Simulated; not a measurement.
CoCl tetraazaporphyrin (C16H8ClCoN8) was relaxed with PBE-D4 (def2-SVP) in these states: neutral quintet, neutral singlet, neutral triplet. The geometries follow in no particular order.

Single mean-field runs in def2-SVP are fitted with def2-universal-jkfit.

A:

```
atom    x (Å)    y (Å)    z (Å)
  C1  -1.0066   2.1390   3.4530
  C2  -1.3976   0.8899   3.8428
  C3  -1.1457   0.0008   2.7190
  N4  -1.3982  -1.2985   2.7715
  C5  -1.1573  -2.0872   1.7349
  C6  -1.4221  -3.5175   1.7654
  C7  -1.0423  -4.0151   0.5516
  C8  -0.5440  -2.8911  -0.2262
  N9  -0.0764  -3.0319  -1.4575
 C10   0.3731  -1.9921  -2.1443
 C11   0.8926  -2.1174  -3.4974
 C12   1.2816  -0.8678  -3.8879
 C13   1.0020   0.0265  -2.7751
 N14   1.2809   1.3208  -2.8173
 C15   1.0178   2.1137  -1.7893
 C16   1.3166   3.5375  -1.8066
 C17   0.9379   4.0348  -0.5923
 C18   0.4064   2.9172   0.1725
 N19  -0.0371   3.0534   1.4133
 C20  -0.5143   2.0189   2.0892
 N21  -0.6318   0.7120   1.6484
 N22   0.4386   1.7580  -0.5833
 N23   0.4227  -0.6722  -1.7299
 N24  -0.6462  -1.7185   0.5023
 H25  -1.0300   3.0882   3.9992
 H26  -1.8251   0.5485   4.7916
 H27  -1.8493  -4.0283   2.6350
 H28  -1.0772  -5.0401   0.1671
 H29   0.9302  -3.0693  -4.0379
 H30   1.7213  -0.5287  -4.8320
 H31   1.7605   4.0450  -2.6697
 H32   0.9904   5.0565  -0.2010
Co33   0.0162  -0.0031   0.0063
Cl34   2.0124  -0.3818   0.7846
```

B:

Cartesian coordinates in Å:
```
C -0.0769 2.1836 3.6009
C -1.4100 2.2210 3.2894
C -1.5735 1.4775 2.0431
N -2.7492 1.3330 1.4343
C -2.8777 0.6905 0.2748
C -4.1517 0.5678 -0.4288
C -3.9011 -0.1238 -1.5839
C -2.4724 -0.4265 -1.5935
N -1.8756 -1.0746 -2.5922
C -0.5639 -1.3048 -2.6102
C 0.1111 -1.9701 -3.7214
C 1.4441 -2.0073 -3.4098
C 1.5911 -1.3668 -2.1056
N 2.7690 -1.2081 -1.5047
C 2.8952 -0.5808 -0.3367
C 4.1854 -0.3572 0.3101
C 3.9348 0.3344 1.4652
C 2.4898 0.5360 1.5317
N 1.8954 1.1991 2.5220
C 0.5815 1.4153 2.5478
N -0.3516 0.9986 1.6236
N 1.8897 -0.0333 0.4298
N 0.3580 -0.9577 -1.6469
N -1.8834 0.0741 -0.4530
H 0.4537 2.6277 4.4509
H -2.2376 2.7034 3.8218
H -5.0948 0.9812 -0.0537
H -4.5889 -0.4150 -2.3860
H -0.4075 -2.3390 -4.6136
H 2.2838 -2.4144 -3.9845
H 5.1406 -0.6964 -0.1068
H 4.6346 0.6997 2.2255
Co -0.0725 -0.4512 0.2540
Cl -0.3695 -2.3158 1.3066
```

C:

Cartesian coordinates in Å:
```
C -3.953 0.521 -1.303
C -3.387 1.630 -1.861
C -1.975 1.611 -1.495
N -1.138 2.576 -1.848
C 0.130 2.562 -1.457
C 1.077 3.588 -1.855
C 2.289 3.240 -1.320
C 2.087 1.999 -0.593
N 3.081 1.362 0.014
C 2.875 0.216 0.647
C 3.934 -0.475 1.374
C 3.369 -1.584 1.933
C 1.960 -1.575 1.551
N 1.108 -2.503 1.963
C -0.179 -2.442 1.645
C -1.129 -3.460 2.056
C -2.341 -3.112 1.520
C -2.136 -1.880 0.780
N -3.109 -1.291 0.098
C -2.889 -0.182 -0.593
N -1.696 0.496 -0.732
N -0.818 -1.474 0.893
N 1.688 -0.476 0.763
N 0.759 1.618 -0.665
H -4.990 0.170 -1.325
H -3.840 2.427 -2.461
H 0.804 4.447 -2.478
H 3.260 3.740 -1.393
H 4.964 -0.105 1.428
H 3.813 -2.360 2.565
H -0.854 -4.324 2.670
H -3.310 -3.619 1.584
Co 0.031 -0.076 -0.119
Cl 0.515 -1.264 -1.988
```

Q: Judge from the bond lengths which geometry belongs to which state (an estimate).

A: A is the neutral singlet (N22–Co33 1.905 Å, N21–Co33 1.905 Å, N23–Co33 1.905 Å); B is the neutral quintet (N22–Co33 2.014 Å, N21–Co33 2.014 Å, N23–Co33 2.014 Å); C is the neutral triplet (N22–Co33 1.923 Å, N21–Co33 1.920 Å, N23–Co33 1.920 Å).

The restricted singlet is unstable towards broken spin symmetry in Hartree–Fock (as tested in another run); at PBE-D4/def2-SVP this wasn't settled. At PBE0-D4/def2-TZVP a singlet lies 0.39 eV below the neutral quintet. At PBE0-D4/def2-TZVP a singlet lies 0.05 eV below the neutral triplet.

Time and hardware: 3 timed runs behind this (PBE-D4/def2-SVP relaxation; inputs of 34 atoms) needed 25 to 74 s of wall time each, on one NVIDIA H100 GPU, with 2 threads of AMD EPYC 7R13. Launch command: `dft run in.yaml --threads 2 --pin off --events-out ev --progress --plain --max-ram 32768MiB --backend cuda --devices 0, --max-vram 18GiB`. The hosts and some GPUs were shared, so the times are rough. The program was a development build.
